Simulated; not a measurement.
Ideal-gas functions of `[CH3][Ta]([F])(=[S])[Cl]` at 800 K and 1 bar, from a frequency run at PBE0-D4/def2-TZVP.

Molar mass 282.5 g/mol, point group C1 (symmetry number 1), electronic degeneracy 1, moments of inertia 234.282, 323.326, 378.551 u Å². Harmonic wavenumbers (cm⁻¹, unscaled): 117, 130, 138, 158, 173, 185, 403, 544, 549, 551, 633, 692, 1201, 1402, 1408, 3021, 3111, 3126.

Use S(trans) = R[1.5 ln M + 2.5 ln T − 1.1517]; rotational temperatures θ = 24.2544 K / I; S(rot) = R[ln(√π/σ · √(T³/θAθBθC)) + 1.5]; for each mode x = 1.438777 ν̃/T, S = R[x/(eˣ − 1) − ln(1 − e⁻ˣ)] and H = RT x/(eˣ − 1); 1 cm⁻¹ = 0.0119627 kJ/mol; R = 8.31446 J/(mol·K).

Task: By hand: the entropy, in J/(mol·K).

Result: Translation 199.8. Rotation: θ = 0.1035, 0.075, 0.0641 K, giving 132.2. Vibration, mode by mode: 21.29, 20.42, 19.92, 18.80, 18.06, 17.50, 11.17, 8.82, 8.75, 8.72, 7.67, 7.01, 3.36, 2.53, 2.51, 0.23, 0.20, 0.20, in all 177.2. Electronic 0.0. Sum 509.2 J/(mol·K).

Task: By hand: H − E and G − E in kJ/mol, counted from the electronic energy.

Result: Zero-point energy ½ × 17542 × 0.0119627 = 104.9; thermal vibration 63.2; translation, rotation and pV give 4 RT = 26.6. H − E = 194.7 kJ/mol, and G − E = 194.7 − 800 × 509.2/1000 = -212.7 kJ/mol.

Vibration gives 35 % of the entropy, 61.6 J/(mol·K) of it from the modes under 150 cm⁻¹: soft modes count most, and the harmonic formula is weakest for them. The sum counts one conformer and one mirror image; others add a mixing term.

Wall times of runs on this molecule (8 atoms): PBE0-D4/def2-TZVP relaxation, 15 s; PBE0-D4/def2-TZVP vibrational analysis, 68 s. They ran on 4 threads of AMD EPYC 9R45. The hosts were shared, so the times are rough. The program was a development build.
